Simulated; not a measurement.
Results at the PBE0-D4/def2-TZVP geometry: HOMO energy (PBE/def2-TZVPP) -5.92 eV; zero-point energy (PBE0-D4/def2-TZVP) 129.8 kJ/mol; LUMO energy (ωB97M-V/def2-TZVPP) 0.51 eV.

Which molecule gave them?
A. `[F][Ga]1[NH]C[O]1`
B. `O[CH2][Zn][I]`
C. `CCC[SiH3]`
D. `[BH2][AlH][AlH][CH3]`

A. The others give `O[CH2][Zn][I]`: -5.77, 110.2, 0.60; `CCC[SiH3]`: -7.22, 310.8, 2.20; `[BH2][AlH][AlH][CH3]`: -5.48, 178.4, -0.55.

Wall times of runs on species here: PBE0-D4/def2-TZVP vibrational analysis (4 runs), 79 s to 3.4 min each. They ran on 2 to 4 threads of various AMD EPYC, Arm Neoverse and Intel Xeon processors. Shared hosts; development build.
